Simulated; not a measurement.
A set of 12 reactions (ligand exchange), with CCSD(T)/CBS values in kJ/mol:

```json
{"reaction": "`FC([SiH3])[SiH2]S` + `S[SiH]1CO1` → `[SiH3]S[SiH]1CO1` + `FC[SiH2]S`", "ΔE": "-73.5"}
{"reaction": "`[SiH3]C1N=[C]1[ZnH]` + HBr → `[ZnH][Br]` + `[SiH3]C1C=N1`", "ΔE": "-134.9"}
{"reaction": "`[SiH3]C1N=[C]1[ZnH]` + `O[SiH3]` → `[SiH3][O][ZnH]` + `[SiH3]C1C=N1`", "ΔE": "-51.8"}
{"reaction": "`[OH][Al]([OH])[SiH3]` + HCl → `[OH][Al]([OH])[Cl]` + SiH₄", "ΔE": "-153.0"}
{"reaction": "`OB[SiH]1SS1` + `[OH][SnH3]` → `OB[O][SnH3]` + `[SiH2]1SS1`", "ΔE": "-162.4"}
{"reaction": "`O[SiH2]B(F)F` + `[AsH3]` → `O[SiH2][AsH2]` + `FBF`", "ΔE": "-59.2"}
{"reaction": "`B[SiH2][B](O)[AlH2]` + HCl → `B[SiH2]Cl` + `O[BH][AlH2]`", "ΔE": "-112.2"}
{"reaction": "`CBF` + `N[SiH](O)F` → `CBO[SiH](N)F` + H–F", "ΔE": "9.2"}
{"reaction": "`B[SiH2][B](O)[AlH2]` + `N=C(N)O` → `N=C(O)[NH][AlH2]` + `B[SiH2]BO`", "ΔE": "-155.7"}
{"reaction": "`[SiH3]BB1CC1` + `NC(O)O` → `OC(O)N[SiH3]` + `BB1CC1`", "ΔE": "-37.6"}
{"reaction": "`BOB(N)Cl` + `[NH2][GeH3]` → `B[NH][GeH3]` + `NB(O)Cl`", "ΔE": "-28.3"}
{"reaction": "`B[Se]C=O` + H₂Se → `B[SeH]` + `O=C[SeH]`", "ΔE": "0.8"}
```

Program: an electronic-structure code. Geometries: PBE0-D4/def2-TZVP. ΔE: electronic, gas phase. CBS: MP2 limit from def2 TZ/QZ plus the TZ coupled-cluster correction, frozen cores. This one scheme is used for every species. Functionals use def2-TZVPP. B3LYP here is the variant with VWN-RPA as its local correlation; programs differ in this. Elements past krypton have def2 core potentials. For As, Br, Ge, Se, Sn outer-core shells are correlated without core-valence functions, which leaves a few kJ/mol of doubt a bond. Scalar relativity is left out up to krypton. Each species was taken in one conformer, which may not be the lowest.

**Question.** Give the mean, mean absolute and largest difference (level minus CCSD(T)/CBS, kJ/mol) for: PBE-D4, PBE0-D4, B3LYP-D4, ωB97X-V, ωB97M-V, PBE, r2SCAN, PBE0, B3LYP, HF/def2-TZVPP, HF/def2-QZVPP, MP2/def2-QZVPP, HF/CBS(def2), CCSD/CBS(def2). (An estimate is asked.)

**Answer.** Computed: 
```
         level   mean  mean absolute  largest
        PBE-D4   13.8           15.4     41.5
       PBE0-D4    7.6            8.8     25.0
      B3LYP-D4    2.5            3.0      5.7
       ωB97X-V    0.9            3.0     -7.9
       ωB97M-V    0.4            3.2      6.4
           PBE   13.3           15.1     38.3
        r2SCAN    5.4            6.7     23.8
          PBE0    7.0            8.5     23.9
         B3LYP    1.7            3.1     11.8
 HF/def2-TZVPP  -14.4           18.7    -58.0
 HF/def2-QZVPP  -15.1           19.4    -58.6
MP2/def2-QZVPP   -4.4            5.4    -11.4
  HF/CBS(def2)  -15.2           19.5    -58.7
CCSD/CBS(def2)   -2.6            3.1    -10.8
```

The largest T1 diagnostic in the set is 0.020, for `B[SiH2][B](O)[AlH2]` (customary mark 0.02).

CCSD(T)/CBS is a level of theory with its own doubt, and the functionals carry their triple-zeta basis error, so these figures describe this set and don't rank the functionals.

Wall times of runs on species here (2 to 13 atoms): PBE-D4/def2-TZVPP single point (44 runs), 0.2 to 4.3 s each on 2 to 4 threads, plus one NVIDIA H100 GPU for one of the runs; B3LYP-D4/def2-TZVPP single point (44 runs), 0.25 to 9.5 s each on 2 to 4 threads, plus one NVIDIA H100 GPU for one of the runs; wB97X-V/def2-TZVPP single point (44 runs), 0.4 to 14 s each on 2 to 4 threads, plus one NVIDIA H100 GPU for one of the runs; CCSD(T)/def2-QZVPP single point (13 runs), 0.75 s to 5.6 min each on 2 to 4 threads, plus one NVIDIA H100 GPU for 3 of the runs; PBE0-D4/def2-TZVP relaxation (44 runs), 0.65 s to 2 min each on 2 to 4 threads, plus one NVIDIA H100 GPU for 2 of the runs; PBE0-D4/def2-TZVP vibrational analysis (34 runs), 1.2 s to 2.7 min each on 2 to 4 threads. They ran on various AMD EPYC, Arm Neoverse and Intel Xeon processors (where recorded). Some hosts and some GPUs were shared with other jobs. The program was a development build.
